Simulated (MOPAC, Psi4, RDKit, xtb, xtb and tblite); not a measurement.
Two geometries of SMILES C(=O)(C)[SiH2]C[SiH3] (C3H10OSi2), singlet, relaxed at GFN2-xTB with one dihedral held; other torsions can differ between them too.

Structure A

```
16

C     -2.5833    -0.8383    -0.2925
C     -1.1083    -0.6710    -0.5248
O     -0.3773    -1.6243    -0.6918
Si    -0.3588     1.1002    -0.5226
C      1.2924     0.9103    -1.4074
Si     2.1546    -0.7986    -1.2289
H     -2.8663    -1.8883    -0.2543
H     -2.8534    -0.3441     0.6383
H     -3.1209    -0.3413    -1.0976
H     -0.2357     1.4841     0.8886
H     -1.3241     1.9940    -1.1764
H      1.9781     1.6806    -1.0551
H      1.1579     1.1013    -2.4729
H      1.6889    -1.7458    -2.2334
H      3.5680    -0.5168    -1.5554
H      2.1291    -1.2633     0.1535
```

Structure B

```
16

C     -2.7257    -0.8681     0.0859
C     -1.3859    -0.8567    -0.6021
O     -0.8981    -1.8629    -1.0658
Si    -0.3877     0.7909    -0.6725
C     -1.5262     2.2997    -0.4715
Si    -2.6555     2.7134    -1.9476
H     -3.1498    -1.8702     0.1021
H     -2.6035    -0.5026     1.1038
H     -3.3989    -0.1901    -0.4345
H      0.3412     0.8140    -1.9397
H      0.5576     0.7209     0.4522
H     -0.8934     3.1667    -0.2821
H     -2.1390     2.1806     0.4227
H     -3.5368     1.5802    -2.2465
H     -3.4850     3.8734    -1.6071
H     -1.8384     3.0233    -3.1202
```

**Question.** Which is lower in energy at the level PBE0-D3(BJ)/def2-TZVP // GFN2-xTB in Psi4, and by how much?

**Answer.** B is lower, by 1.26 kJ/mol (dihedral O3–C2–Si4–C5: 20° in A, 160° in B).

E(B) − E(A) in kJ/mol at the other levels, on the same two geometries: GFN2-xTB (xtb and tblite) 6.86; MMFF94 // GFN2-xTB (RDKit) -39.11; PBE0/def2-TZVP // GFN2-xTB (Psi4) -1.35; PBE/def2-TZVP // GFN2-xTB (Psi4) -1.81; PBE-D3(BJ)/def2-TZVP // GFN2-xTB (Psi4) -1.51; UFF // GFN2-xTB (RDKit) -55.11; AM1, restricted, heats of formation // GFN2-xTB (MOPAC) -16.16; PM7, restricted, heats of formation // GFN2-xTB (MOPAC) -10.35; GFN1-xTB // GFN2-xTB (xtb) 46.58.
